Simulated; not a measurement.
InMe2(OH) (C2H7InO), 11 atoms. Hardware: 4 threads of Arm Neoverse V2 on a shared host.

In the def2 sets In takes a core potential; there is no spin–orbit coupling. Correlated methods freeze 7 core orbitals; core or outer-core shells of In are correlated, in sets that lack core-valence functions.

(1) How many basis functions does each of these runs have, and roughly what does it cost? r2SCAN-D4/def2-TZVP, charge 0 triplet at the geometry of the charge 0 singlet, energy, from earlier orbitals; B2PLYP/def2-TZVP, charge 0 singlet, energy, from earlier orbitals; PBE0-D4/def2-SVP, charge 1 doublet at the geometry of the charge 0 singlet, energy with a search over starts; ωB97X-V/def2-TZVP, charge 0 singlet, energy, from earlier orbitals; PBE0-D4/def2-TZVP, charge 1 doublet at the geometry of the charge 0 singlet, energy, from earlier orbitals; LC-ωPBE/def2-TZVP, charge 0 singlet, energy, from earlier orbitals; PBE0-D4/def2-TZVP, charge 0 singlet, energy, from earlier orbitals; PBE-D4/def2-TZVPD, charge -1 doublet at the geometry of the charge 0 singlet, energy, from earlier orbitals; RPA@PBE/def2-TZVP, charge 0 singlet, energy, from earlier orbitals; PBE0-D4/def2-TZVPD, charge 0 singlet, energy, from earlier orbitals; PBE0-D4/def2-SVP, charge 0 singlet, energy with a search over starts; r2SCAN-D4/def2-TZVP, charge 0 singlet, energy, from earlier orbitals.

Results:

(1) Other jobs shared the machine, so times can vary by a factor of up to 3. A dash marks memory too small to be measured apart from the calling script's.

| run | functions | fitting or Cholesky vectors | wall time | peak host memory (GiB) |
| --- | --- | --- | --- | --- |
| LC-ωPBE/def2-TZVP, charge 0 singlet, energy, from earlier orbitals | 185 | 1207 | 1.5 s | – |
| PBE0-D4/def2-TZVP, charge 0 singlet, energy, from earlier orbitals | 185 | 1300 | 1.6 s | – |
| PBE0-D4/def2-SVP, charge 0 singlet, energy with a search over starts | 103 | 1232 | 1.6 s | – |
| r2SCAN-D4/def2-TZVP, charge 0 singlet, energy, from earlier orbitals | 185 | 1207 | 2.2 s | – |
| PBE0-D4/def2-TZVPD, charge 0 singlet, energy, from earlier orbitals | 233 | 1402 | 2.4 s | 0.56 |
| B2PLYP/def2-TZVP, charge 0 singlet, energy, from earlier orbitals | 185 | 1435 | 2.6 s | – |
| RPA@PBE/def2-TZVP, charge 0 singlet, energy, from earlier orbitals | 185 | 1435 | 3.4 s | – |
| PBE0-D4/def2-SVP, charge 1 doublet at the geometry of the charge 0 singlet, energy with a search over starts | 103 | 1128 | 4.1 s | – |
| PBE-D4/def2-TZVPD, charge -1 doublet at the geometry of the charge 0 singlet, energy, from earlier orbitals | 233 | 1320 | 4.5 s | – |
| ωB97X-V/def2-TZVP, charge 0 singlet, energy, from earlier orbitals | 185 | 1271 | 5.5 s | – |
| PBE0-D4/def2-TZVP, charge 1 doublet at the geometry of the charge 0 singlet, energy, from earlier orbitals | 185 | 1300 | 7.5 s | 0.76 |
| r2SCAN-D4/def2-TZVP, charge 0 triplet at the geometry of the charge 0 singlet, energy, from earlier orbitals | 185 | 1207 | 13 s | – |
